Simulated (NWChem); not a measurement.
C4H5FO; SMILES CC1=C(F)OC1

```xyz
11

C      0.9119    -1.9104     0.0000
C      0.0727    -0.6879     0.0000
C      0.1952     0.6459     0.0000
F      1.1398     1.5421     0.0000
O     -1.0951     1.0476     0.0000
C     -1.4087    -0.3821     0.0000
H      1.5618    -1.9724     0.8881
H      1.5618    -1.9724    -0.8881
H      0.2776    -2.8086     0.0000
H     -1.9767    -0.6388     0.9075
H     -1.9767    -0.6388    -0.9075
```
Atoms are numbered in this order, from 1.

This is a stationary point of PBE0/def2-SVP (NWChem), point group Cs. 

Problem. Is it a minimum? If not, what does it relax to?

Solution. No. It has an imaginary frequency of 138i cm⁻¹. Following that mode (on a finer grid) lowers the energy by 1.1 kcal/mol and ends, with real frequencies alone, at point group Cs:
```xyz
11

C      0.9130    -1.9186    -0.0038
C      0.0751    -0.7006    -0.0141
C      0.1974     0.6252    -0.1548
F      1.1364     1.5045    -0.3555
O     -1.0825     1.0410    -0.0339
C     -1.3951    -0.3801     0.1397
H      0.8446    -2.4605     0.9546
H      1.9691    -1.6567    -0.1608
H      0.6250    -2.6263    -0.7994
H     -1.8461    -0.5435     1.1304
H     -2.0707    -0.7131    -0.6630
```
